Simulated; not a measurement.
Values are calculated unless marked as measured or tabulated.
Species: Pu33+. Configuration: [Kr] 4d9 4f14 5s1 5d1 (not the ground configuration). Level of theory: scalar-relativistic Kohn-Sham, BP86, spin-polarised, spherical densities, finite nucleus; open shells are filled with parallel spins first (spin-orbit coupling, left out, can overturn this in heavy ions); Fermi nuclear charge, rms radius 5.8948 fm (a radial shooting solver on a logarithmic mesh with Libxc functionals).

Unscreened Slater integrals over Kohn-Sham orbitals (cm^-1). They are taken over the spin-up orbitals. Empty in this configuration: 5p.

integral,value
"F0(5d,5d)",294260
"F2(5d,5d)",155110
"F4(5d,5d)",107810
"F0(5d,5s)",312990
"G2(5d,5s)",149910
"F0(5d,4f)",364090
"F2(5d,4f)",115940
"F4(5d,4f)",60157
"G1(5d,4f)",33566
"G3(5d,4f)",36593
"G5(5d,4f)",31209
"F0(5d,4d)",361840
"F2(5d,4d)",119080
"F4(5d,4d)",61894
"G0(5d,4d)",29648
"G2(5d,4d)",37371
"G4(5d,4d)",32293
"F0(5d,5p)",303150
"F2(5d,5p)",160100
"G1(5d,5p)",202400
"G3(5d,5p)",129430
"F0(5s,5s)",338330
"F0(5s,4f)",404760
"G3(5s,4f)",47011
"F0(5s,4d)",401970
"G2(5s,4d)",48827
"F0(5s,5p)",324810
"G1(5s,5p)",216250
"F0(4f,4f)",613190
"F2(4f,4f)",321310
"F4(4f,4f)",208750
"F6(4f,4f)",152420
"F0(4f,4d)",593840
"F2(4f,4d)",296580
"F4(4f,4d)",192640
"G1(4f,4d)",317870
"G3(4f,4d)",214400
"G5(4f,4d)",156050
"F0(4f,5p)",381330
"F2(4f,5p)",128620
"G2(4f,5p)",38852
"G4(4f,5p)",36879
"F0(4d,4d)",584800
"F2(4d,4d)",298640
"F4(4d,4d)",202250
"F0(4d,5p)",378910
"F2(4d,5p)",132310
"G1(4d,5p)",37562
"G3(4d,5p)",38593
"F0(5p,5p)",313440
"F2(5p,5p)",168240

Derived for the open shells (J is the average intra-shell exchange parameter used in DFT+U). 4d: Racah B = F2/49 - 5 F4/441 = 3802 cm^-1, C = 35 F4/441 = 16050 cm^-1, C/B = 4.22, F4/F2 = 0.677, J = (F2 + F4)/14 = 35780 cm^-1. 5d: Racah B = F2/49 - 5 F4/441 = 1943 cm^-1, C = 35 F4/441 = 8556 cm^-1, C/B = 4.40, F4/F2 = 0.695, J = (F2 + F4)/14 = 18780 cm^-1.

Timing: the calculation behind this took 0.33 s (wall time) on one thread of Arm Neoverse N1. The host was shared with other jobs, which can slow a run.
